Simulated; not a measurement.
Species: CH$_{7}$BN$_{2}$, SMILES `BC(N)N` (charge 0, multiplicity 1), formula CH₇BN₂.

Question: How many basis functions does frozen-core CCSD(T)/cc-pVTZ // B3LYP-D3(BJ)/def2-TZVP use, how many core orbitals are frozen, and how many electrons are correlated?

Answer: 218 basis functions and 4 frozen orbitals, which leaves 24 correlated electrons. Core time is of the order of minutes.
